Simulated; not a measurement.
The numbers below are computed, except where a source is named.
Ionisation ladder of neptunium, from Np22+ to Np43+. Each ion is in the ground configuration listed by NIST, and IE = E(next ion) - E(this ion). Code: a radial shooting solver on a logarithmic mesh with Libxc functionals. Model: scalar-relativistic Kohn-Sham, exchange-only LDA, spin-polarised, spherical densities, point nucleus; open shells are filled with parallel spins first (spin-orbit coupling, left out, can overturn this in heavy ions).

\begin{tabular}{lrrrrrrrrr}
species & configuration & E (hartree) & IE, Delta-SCF (eV) & -e(HOMO) (eV) & HOMO & <r> HOMO (bohr) & IE, NIST (eV) & kind & error (eV) \\ \hline
Np22+ & [Xe] 4f14 5d3 & -28569.6266 & 560.40 & 546.08 & 5d up & 0.759 & 565 & theory & -4.6 \\
Np23+ & [Xe] 4f14 5d2 & -28549.0324 & 589.89 & 575.46 & 5d up & 0.752 & 596 & theory & -6.1 \\
Np24+ & [Xe] 4f14 5d1 & -28527.3544 & 619.59 & 605.09 & 5d up & 0.744 & 626 & theory & -6.4 \\
Np25+ & [Xe] 4f14 & -28504.5849 & 780.47 & 764.79 & 5p & 0.677 & 770 & theory & +10.5 \\
Np26+ & [Kr] 4d10 4f14 5s2 5p5 & -28475.9030 & 813.07 & 797.42 & 5p down & 0.672 & 810 & theory & +3.1 \\
Np27+ & [Kr] 4d10 4f14 5s2 5p4 & -28446.0234 & 845.45 & 829.98 & 5p down & 0.667 & 850 & theory & -4.5 \\
Np28+ & [Kr] 4d10 4f14 5s2 5p3 & -28414.9536 & 886.31 & 870.15 & 5p up & 0.662 & 880 & theory & +6.3 \\
Np29+ & [Kr] 4d10 4f14 5s2 5p2 & -28382.3823 & 919.97 & 903.84 & 5p up & 0.658 & 980 & theory & -60.0 \\
Np30+ & [Kr] 4d10 4f14 5s2 5p1 & -28348.5741 & 953.41 & 937.46 & 5p up & 0.653 & 1020 & theory & -66.6 \\
Np31+ & [Kr] 4d10 4f14 5s2 & -28313.5370 & 1118.0 & 1100.8 & 5s & 0.599 & 1130 & theory & -12.0 \\
Np32+ & [Kr] 4d10 4f14 5s1 & -28272.4507 & 1157.9 & 1140.5 & 5s up & 0.596 & 1170 & theory & -12.1 \\
Np33+ & [Kr] 4d10 4f14 & -28229.8996 & 1364.6 & 1333.3 & 4f & 0.332 & 1280 & theory & +84.6 \\
Np34+ & [Kr] 4d10 4f13 & -28179.7498 & 1428.9 & 1397.1 & 4f down & 0.328 & 1360 & theory & +68.9 \\
Np35+ & [Kr] 4d10 4f12 & -28127.2381 & 1494.2 & 1461.9 & 4f down & 0.325 & 1430 & theory & +64.2 \\
Np36+ & [Kr] 4d10 4f11 & -28072.3276 & 1560.5 & 1527.7 & 4f down & 0.321 & 1510 & theory & +50.5 \\
Np37+ & [Kr] 4d10 4f10 & -28014.9819 & 1627.7 & 1594.5 & 4f down & 0.318 & 1590 & theory & +37.7 \\
Np38+ & [Kr] 4d10 4f9 & -27955.1658 & 1695.8 & 1662.2 & 4f down & 0.315 & 1670 & theory & +25.8 \\
Np39+ & [Kr] 4d10 4f8 & -27892.8448 & 1764.9 & 1730.8 & 4f down & 0.312 & 1740 & theory & +24.9 \\
Np40+ & [Kr] 4d10 4f7 & -27827.9853 & 1852.3 & 1817.3 & 4f up & 0.308 & 1820 & theory & +32.3 \\
Np41+ & [Kr] 4d10 4f6 & -27759.9143 & 1924.3 & 1888.8 & 4f up & 0.305 & 1910 & theory & +14.3 \\
Np42+ & [Kr] 4d10 4f5 & -27689.1969 & 1997.3 & 1961.3 & 4f up & 0.302 & 1990 & theory & +7.3 \\
Np43+ & [Kr] 4d10 4f4 & -27615.7982 & 2071.2 & 2034.8 & 4f up & 0.300 & 2070 & theory & +1.2 \\
\end{tabular}

Reference values: NIST Atomic Spectra Database (exp. = measured, semi-emp. = semi-empirical, theory = theoretical value adopted there). The ionisation energy per charge of the ion left behind rises most, in proportion, at Np25+ ([Xe] 4f14), from 24.784 to 30.018 eV. Open shells are spherical and high-spin; term and fine-structure splittings are not resolved. Spin-orbit splitting is averaged out at the scalar-relativistic level.

Timing: 23 timed runs behind this needed 0.22 to 0.3 s of wall time each (median 0.24 s), on one thread (processor not recorded).
